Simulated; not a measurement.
`[BH2][Zn][F]` + H₂O → `[BH2][Zn][OH]` + H–F at 700 K and 1 bar (formal hydrolysis of a Zn–F bond).

Computed with an electronic-structure code on PBE0-D4/def2-TZVP structures; ΔE is electronic, products minus reactants. CCSD(T)/CBS is the MP2 limit (def2-TZVPP, def2-QZVPP) plus CCSD(T) − MP2 in def2-TZVPP, frozen cores. This one scheme is used for every species. Scalar relativity is left out up to krypton. Each species was taken in one conformer, which may not be the lowest.

```json
{"species": "`[BH2][Zn][F]`", "CCSD(T)/CBS energy (Eh)": "-1904.16040", "H − E (kJ/mol)": "101.9", "S (J/(mol·K))": "347.4"}
{"species": "H₂O", "CCSD(T)/CBS energy (Eh)": "-76.37941", "H − E (kJ/mol)": "80.5", "S (J/(mol·K))": "218.4"}
{"species": "`[BH2][Zn][OH]`", "CCSD(T)/CBS energy (Eh)": "-1880.12839", "H − E (kJ/mol)": "137.7", "S (J/(mol·K))": "378.5"}
{"species": "H–F", "CCSD(T)/CBS energy (Eh)": "-100.39570", "H − E (kJ/mol)": "45.2", "S (J/(mol·K))": "198.5"}
```

H − E and S are ideal-gas, rigid-rotor, harmonic terms from PBE0-D4/def2-TZVP, for one conformer and one mirror image of each species. 1 Eh = 2625.50 kJ/mol, R = 8.31446 J/(mol·K).

Question: By hand: ΔE, ΔH, ΔS and ΔG.

Answer: ΔE = (-1880.12839) + (-100.39570) − (-1904.16040) − (-76.37941) = 0.01572 Eh = 41.3 kJ/mol. Δ(H − E) = 137.7 + 45.2 − 101.9 − 80.5 = 0.5, so ΔH = 41.8 kJ/mol. ΔS = 378.5 + 198.5 − 347.4 − 218.4 = 11.2 J/(mol·K). ΔG = 41.8 − 700 × (11.2)/1000 = 34.0 kJ/mol.

Question: By hand: the equilibrium constant, and the temperature at which ΔG would vanish if ΔH and ΔS stayed fixed.

Answer: log₁₀ K = −ΔG/(RT ln 10) = -2.5. ΔG = 0 at ΔH/ΔS = 3732 K, far beyond where these terms or the molecules hold.

The number of gas molecules stays the same, so ΔS is small and ΔH decides. A doubt of 5 kJ/mol in ΔE shifts log₁₀ K by 0.4 here. Other conformers and mirror images would add mixing entropy, several J/(mol·K) or more a flexible species. These are equilibria of isolated gas molecules and say nothing of rates. Largest T1 diagnostic: 0.017 (customary marks: 0.02 for closed shells, 0.045 for open ones).

Wall times of runs on species here (2 to 6 atoms): CCSD(T)/def2-TZVPP single point (2 runs), 0.25 to 0.3 s each; PBE0-D4/def2-TZVPP single point (4 runs), 0.15 to 2.6 s each; CCSD(T)/def2-QZVPP single point (2 runs), 0.75 to 1.4 s each; PBE0-D4/def2-TZVP relaxation (4 runs), 0.76 to 36 s each; PBE0-D4/def2-TZVP vibrational analysis (4 runs), 0.8 to 62 s each. They ran on 2 threads of Arm Neoverse V1 or Arm Neoverse V2 (where recorded). Some hosts were shared with other jobs. The program was a development build.
